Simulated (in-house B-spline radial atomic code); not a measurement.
Inner levels of astatine as electrons are removed. A shift is the extra binding of the orbital against the neutral atom ([Xe] 4f14 5d10 6s2 6p5). The density at the nucleus is averaged over the nuclear charge. Computed with a B-spline radial code for spherical atoms: Dirac-Hartree-Fock, average of the configuration, finite nuclei.

```json
{"ion": "At", "configuration": "[Xe] 4f14 5d10 6s2 6p5", "shift of 3p1/2 (eV)": "0", "shift of 3d3/2 (eV)": "0", "shift of 5d5/2 (eV)": "0", "radius of 3p1/2 (bohr)": "0.15594", "radius of 3d3/2 (bohr)": "0.1499", "radius of 5d5/2 (bohr)": "1.1351", "Σ<r²> (bohr²)": "76.783", "change of density at nucleus (bohr⁻³)": "-"}
{"ion": "At+", "configuration": "[Xe] 4f14 5d10 6s2 6p4", "shift of 3p1/2 (eV)": "?", "shift of 3d3/2 (eV)": "?", "shift of 5d5/2 (eV)": "?", "radius of 3p1/2 (bohr)": "?", "radius of 3d3/2 (bohr)": "?", "radius of 5d5/2 (bohr)": "?", "Σ<r²> (bohr²)": "?", "change of density at nucleus (bohr⁻³)": "?"}
{"ion": "At2+", "configuration": "[Xe] 4f14 5d10 6s2 6p3", "shift of 3p1/2 (eV)": "?", "shift of 3d3/2 (eV)": "?", "shift of 5d5/2 (eV)": "?", "radius of 3p1/2 (bohr)": "?", "radius of 3d3/2 (bohr)": "?", "radius of 5d5/2 (bohr)": "?", "Σ<r²> (bohr²)": "?", "change of density at nucleus (bohr⁻³)": "?"}
{"ion": "At3+", "configuration": "[Xe] 4f14 5d10 6s2 6p2", "shift of 3p1/2 (eV)": "30.519", "shift of 3d3/2 (eV)": "30.55", "shift of 5d5/2 (eV)": "30.058", "radius of 3p1/2 (bohr)": "0.15594", "radius of 3d3/2 (bohr)": "0.1499", "radius of 5d5/2 (bohr)": "1.1239", "Σ<r²> (bohr²)": "46.997", "change of density at nucleus (bohr⁻³)": "131.86"}
{"ion": "At4+", "configuration": "[Xe] 4f14 5d10 6s2 6p1", "shift of 3p1/2 (eV)": "?", "shift of 3d3/2 (eV)": "?", "shift of 5d5/2 (eV)": "?", "radius of 3p1/2 (bohr)": "?", "radius of 3d3/2 (bohr)": "?", "radius of 5d5/2 (bohr)": "?", "Σ<r²> (bohr²)": "?", "change of density at nucleus (bohr⁻³)": "?"}
{"ion": "At5+", "configuration": "[Xe] 4f14 5d10 6s2", "shift of 3p1/2 (eV)": "55.402", "shift of 3d3/2 (eV)": "55.469", "shift of 5d5/2 (eV)": "54.127", "radius of 3p1/2 (bohr)": "0.15594", "radius of 3d3/2 (bohr)": "0.1499", "radius of 5d5/2 (bohr)": "1.1121", "Σ<r²> (bohr²)": "34.456", "change of density at nucleus (bohr⁻³)": "241.87"}
{"ion": "At6+", "configuration": "[Xe] 4f14 5d10 6s1", "shift of 3p1/2 (eV)": "70.562", "shift of 3d3/2 (eV)": "70.646", "shift of 5d5/2 (eV)": "68.506", "radius of 3p1/2 (bohr)": "0.15594", "radius of 3d3/2 (bohr)": "0.1499", "radius of 5d5/2 (bohr)": "1.1023", "Σ<r²> (bohr²)": "30.371", "change of density at nucleus (bohr⁻³)": "-247.81"}
{"ion": "At7+", "configuration": "[Xe] 4f14 5d10", "shift of 3p1/2 (eV)": "86.386", "shift of 3d3/2 (eV)": "86.49", "shift of 5d5/2 (eV)": "83.407", "radius of 3p1/2 (bohr)": "0.15594", "radius of 3d3/2 (bohr)": "0.1499", "radius of 5d5/2 (bohr)": "1.0925", "Σ<r²> (bohr²)": "26.634", "change of density at nucleus (bohr⁻³)": "-803.99"}
{"ion": "At8+", "configuration": "[Xe] 4f14 5d9", "shift of 3p1/2 (eV)": "109.59", "shift of 3d3/2 (eV)": "109.68", "shift of 5d5/2 (eV)": "103.25", "radius of 3p1/2 (bohr)": "0.15593", "radius of 3d3/2 (bohr)": "0.14989", "radius of 5d5/2 (bohr)": "1.0715", "Σ<r²> (bohr²)": "24.737", "change of density at nucleus (bohr⁻³)": "-718.31"}
{"ion": "At9+", "configuration": "[Xe] 4f14 5d8", "shift of 3p1/2 (eV)": "133.71", "shift of 3d3/2 (eV)": "133.8", "shift of 5d5/2 (eV)": "123.68", "radius of 3p1/2 (bohr)": "0.15593", "radius of 3d3/2 (bohr)": "0.14989", "radius of 5d5/2 (bohr)": "1.0523", "Σ<r²> (bohr²)": "22.981", "change of density at nucleus (bohr⁻³)": "-623.78"}
{"ion": "At10+", "configuration": "[Xe] 4f14 5d7", "shift of 3p1/2 (eV)": "158.72", "shift of 3d3/2 (eV)": "158.81", "shift of 5d5/2 (eV)": "144.68", "radius of 3p1/2 (bohr)": "0.15592", "radius of 3d3/2 (bohr)": "0.14988", "radius of 5d5/2 (bohr)": "1.0345", "Σ<r²> (bohr²)": "21.347", "change of density at nucleus (bohr⁻³)": "-521.05"}
{"ion": "At11+", "configuration": "[Xe] 4f14 5d6", "shift of 3p1/2 (eV)": "184.59", "shift of 3d3/2 (eV)": "184.67", "shift of 5d5/2 (eV)": "166.22", "radius of 3p1/2 (bohr)": "0.15591", "radius of 3d3/2 (bohr)": "0.14987", "radius of 5d5/2 (bohr)": "1.0177", "Σ<r²> (bohr²)": "19.818", "change of density at nucleus (bohr⁻³)": "-409.88"}
{"ion": "At12+", "configuration": "[Xe] 4f14 5d5", "shift of 3p1/2 (eV)": "211.29", "shift of 3d3/2 (eV)": "211.38", "shift of 5d5/2 (eV)": "188.28", "radius of 3p1/2 (bohr)": "0.1559", "radius of 3d3/2 (bohr)": "0.14987", "radius of 5d5/2 (bohr)": "1.002", "Σ<r²> (bohr²)": "18.381", "change of density at nucleus (bohr⁻³)": "-290.82"}
{"ion": "At13+", "configuration": "[Xe] 4f14 5d4", "shift of 3p1/2 (eV)": "238.8", "shift of 3d3/2 (eV)": "238.89", "shift of 5d5/2 (eV)": "210.85", "radius of 3p1/2 (bohr)": "0.15589", "radius of 3d3/2 (bohr)": "0.14986", "radius of 5d5/2 (bohr)": "0.98705", "Σ<r²> (bohr²)": "17.027", "change of density at nucleus (bohr⁻³)": "-163.83"}
```

(1) Fill in the row of At+.

(2) Fill in the row of At2+.

(3) Fill in the row of At4+.

Results:

(1) shift of 3p1/2 (eV): 9.0867; shift of 3d3/2 (eV): 9.0944; shift of 5d5/2 (eV): 9.0214; radius of 3p1/2 (bohr): 0.15594; radius of 3d3/2 (bohr): 0.1499; radius of 5d5/2 (bohr): 1.1324; Σ<r²> (bohr²): 64.373; change of density at nucleus (bohr⁻³): 37.75.

(2) shift of 3p1/2 (eV): 19.321; shift of 3d3/2 (eV): 19.339; shift of 5d5/2 (eV): 19.105; radius of 3p1/2 (bohr): 0.15594; radius of 3d3/2 (bohr): 0.1499; radius of 5d5/2 (bohr): 1.1286; Σ<r²> (bohr²): 54.836; change of density at nucleus (bohr⁻³): 82.27.

(3) shift of 3p1/2 (eV): 42.571; shift of 3d3/2 (eV): 42.619; shift of 5d5/2 (eV): 41.759; radius of 3p1/2 (bohr): 0.15594; radius of 3d3/2 (bohr): 0.1499; radius of 5d5/2 (bohr): 1.1183; Σ<r²> (bohr²): 40.307; change of density at nucleus (bohr⁻³): 185.09.

Timing: 14 timed runs behind this took 1.2 to 3.2 s of wall time each (median 1.7 s), on one thread (processor not recorded).
